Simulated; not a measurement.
Total energies of CH₈InNO₃ (`C[NH2+][In-]([OH])([OH])[OH]`).

Z-matrix (Å, degrees):
```
C
N 1 1.469
H 1 1.090 2 108.9
H 1 1.089 2 109.1 3 -116.9
H 1 1.093 2 112.3 3 120.9
In 2 2.294 1 115.3 3 64.4
H 2 1.015 1 111.4 3 -175.7
H 2 1.015 1 110.9 3 -56.6
O 6 2.005 2 94.8 1 135.6
O 6 2.003 2 98.7 1 16.3
O 6 2.002 2 96.5 1 -104.5
H 9 0.959 6 112.6 2 120.0
H 10 0.959 6 111.8 2 118.7
H 11 0.959 6 112.5 2 122.2
```

Total charge 0; spin multiplicity 1. Correlated methods include outer-core shells of In, which these sets cover unevenly. In: def2 effective core potential. The structure was optimised at the PBE0-D4/def2-TZVP level. It is one conformer, not always the lowest. Basis def2-TZVPP.

RPA on PBE orbitals: Hartree–Fock energy of these orbitals -510.90136 Eh, correlation -2.18322 Eh (frozen core).

| functional | energy without D4 (Eh) | D4 term (kJ/mol) |
| --- | --- | --- |
| LDA (SPW92) | -510.91786 | – |
| PBE | -513.33702 | -26.4 |
| revPBE | -513.64171 | -73.2 |
| BLYP | -513.57484 | -55.9 |
| r2SCAN | -513.60663 | -7.0 |
| B97M-V | -513.62044 | – |
| PBE0 | -513.34194 | -22.7 |
| B3LYP | -513.77365 | -42.1 |
| r2SCANh | -513.57227 | -7.4 |
| r2SCAN0 | -513.52280 | -8.2 |
| HSE06 (plane-wave form) | -513.32486 | -21.3 |
| BHLYP | -513.44443 | -33.8 |
| CAM-B3LYP | -513.56383 | -23.3 |
| LC-ωPBE | -513.55248 | – |
| ωB97X-V | -513.57545 | – |
| ωB97M-V | -513.53269 | – |
| B2PLYP | -513.26384 | – |
| PBE-QIDH | -513.10338 | – |

B3LYP takes the VWN-RPA correlation (the form of Gaussian; ORCA's B3LYP/G). HSE06 is the plane-wave form, built on full-range PBE exchange. The double hybrids freeze the cores in their second-order part.

LC-ωPBE has ω = 0.4 bohr⁻¹.

Wall times of runs on this molecule (14 atoms): LC-wPBE/def2-TZVPP single point, 5 s; PBE0-D4/def2-TZVPP single point, 6.5 s; wB97X-V/def2-TZVPP single point, 16 s; wB97M-V/def2-TZVPP single point, 24 s; PBE0-D4/def2-TZVP relaxation, 4.9 min; PBE0-D4/def2-TZVP vibrational analysis, 7.3 min. They ran on 4 threads of Arm Neoverse V1. The hosts were shared, and the program was a development build.
